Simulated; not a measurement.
The numbers below are computed, except where a source is named.
U+, 91 electrons, occupied as [Rn] 5f3 7s1 6f1 (not the ground configuration). Code: a radial shooting solver on a logarithmic mesh with Libxc functionals. Model: scalar-relativistic Kohn-Sham, LDA (Slater exchange, Perdew-Zunger correlation), spin-polarised, spherical densities, point nucleus; open shells are filled with parallel spins first (spin-orbit coupling, left out, can overturn this in heavy ions).

Normalised radial functions P(r) = r R(r), r in bohr:

```
   r/bohr * 6s up (the largest magnitude, 1, reaches the edge; | marks zero)
0.0005463                             |*
0.0006463                             |*
0.0007707                             | *
0.0009116                             | *
 0.001078                             | *
 0.001276                             | *
 0.001521                             | *
 0.001799                             |  *
 0.002129                             |  *
 0.002538                             |  *
 0.003003                             |  *
 0.003552                             |  *
 0.004202                             |  *
  0.00501                             |   *
 0.005927                             |  *
 0.007011                             |  *
  0.00836                             |  *
  0.00989                             | *
   0.0117                             | *
  0.01384                             |*
   0.0165                            *|
  0.01952                           * |
  0.02309                          *  |
  0.02754                         *   |
  0.03257                        *    |
  0.03853                        *    |
  0.04558                         *   |
  0.05435                           * |
   0.0643                             *
  0.07606                             |  *
  0.09069                             |     *
   0.1073                             |      *
   0.1269                             |     *
   0.1501                             | *
    0.179                          *  |
   0.2118                     *       |
   0.2505                   *         |
   0.2987                     *       |
   0.3534                            *|
    0.418                             |       *
   0.4945                             |             *
   0.5896                             |             *
   0.6975                             |      *
   0.8251                         *   |
   0.9839            *                |
    1.164    *                        |
    1.377  *                          |
    1.629     *                       |
    1.942            *                |
    2.297                  *          |
    2.718                       *     |
     3.24                           * |
    3.833                            *|
    4.535                             *
    5.364                             *
    6.396                             *
    7.566                             *
    8.951                             *
    10.67                             *
    12.63                             *
    14.94                             *
    17.67                             *
    21.07                             *
    24.92                             *
```

6s up: eigenvalue -59.580 eV, 5 radial nodes at r = 0.0154, 0.0632, 0.163, 0.358, 0.779 bohr, <r> = 1.46 bohr, 90 % of the charge inside 2.08 bohr.

The calculation behind this took 0.38 s of wall time on one thread of Arm Neoverse V2. The host was shared, so the time is rough.
